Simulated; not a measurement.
Isolated molecules relaxed with PBE0-D4/def2-TZVP; ΔE leaves out vibrations. CCSD(T)/CBS adds triple-zeta CCSD(T) − MP2 to the extrapolated MP2 energy (def2 sets, frozen cores). This one scheme is used for every species. Functionals use def2-TZVPP. Each species was taken in one conformer, which may not be the lowest.

Reaction (formal exchange of groups at the Si–C bond): `C[SiH2]NCF` + SiH₄ → `FCN[SiH2][SiH3]` + CH₄

`C[SiH2]NCF`:

Cartesian coordinates in Å:
```
C 0.054 1.134 -1.384
Si 0.389 -0.632 -0.894
N 0.469 -0.743 0.840
C -0.432 -0.113 1.711
F -1.690 -0.736 1.745
H -0.941 1.455 -1.068
H 0.794 1.814 -0.956
H 0.096 1.224 -2.472
H -0.651 -1.511 -1.500
H 1.712 -1.104 -1.386
H 0.883 -1.577 1.229
H -0.065 -0.127 2.740
H -0.617 0.916 1.395
```

SiH₄:

Z-matrix (Å, degrees):
```
Si
H 1 1.485
H 1 1.485 2 109.5
H 1 1.485 2 109.5 3 -120.0
H 1 1.485 2 109.5 3 120.0
```

`FCN[SiH2][SiH3]`:

Cartesian coordinates in Å:
```
F 1.931 -0.314 -0.988
C 1.752 0.869 -0.251
N 0.420 1.310 -0.250
Si -0.827 0.498 0.657
Si -1.291 -1.686 -0.064
H 2.417 1.608 -0.704
H 2.079 0.641 0.767
H 0.144 1.759 -1.111
H -2.044 1.345 0.536
H -0.378 0.465 2.077
H -2.472 -2.227 0.667
H -0.130 -2.580 0.184
H -1.601 -1.688 -1.520
```

CH₄:

Cartesian coordinates in Å:
```
C 0.000 0.000 0.000
H 0.168 0.353 -1.017
H 0.520 -0.946 0.146
H -1.068 -0.143 0.164
H 0.380 0.736 0.707
```

```
             level  ΔE (kJ/mol)  difference from CCSD(T)/CBS
            PBE-D4        -13.0                        -14.3
           ωB97X-V          0.1                         -1.2
            B2PLYP          2.5                          1.2
            r2SCAN         -4.0                         -5.3
    MP2/def2-TZVPP          7.3                          6.0
   CCSD/def2-TZVPP          3.7                          2.4
     HF/def2-QZVPP         10.9                          9.6
SCS-MP2/def2-QZVPP          7.9                          6.6
     MP2/CBS(def2)          6.4                          5.1
    CCSD/CBS(def2)          2.8                          1.5
       CCSD(T)/CBS          1.3                            0
```

Largest T1 diagnostic among the species: 0.012.

From PBE to PBE0 (25 % exact exchange), in def2-TZVPP and without D4, ΔE moves by +4.6 kJ/mol.

CCSD(T)/CBS has its own doubt, a few kJ/mol and more with outer-core shells, so smaller differences from it don't rank the levels.

Wall-clock times of runs on species here (5 to 13 atoms): PBE-D4/def2-TZVPP single point (4 runs), 0.3 to 3.7 s each on 2 to 4 threads; PBE0-D4/def2-TZVPP single point (4 runs), 0.25 to 4.8 s each on 2 to 4 threads; wB97X-V/def2-TZVPP single point (4 runs), 0.75 to 12 s each on 2 to 4 threads; CCSD(T)/def2-QZVPP single point (2 runs), 4.8 to 12 s each on 2 threads; MP2/def2-QZVPP single point (2 runs), 37 to 41 s each on 4 threads; CCSD(T)/def2-TZVPP single point (4 runs), 0.55 s to 5.8 min each on 2 to 4 threads. The processor was Arm Neoverse V1 (where recorded). Some hosts were shared, so the times are rough. The program was a development build.
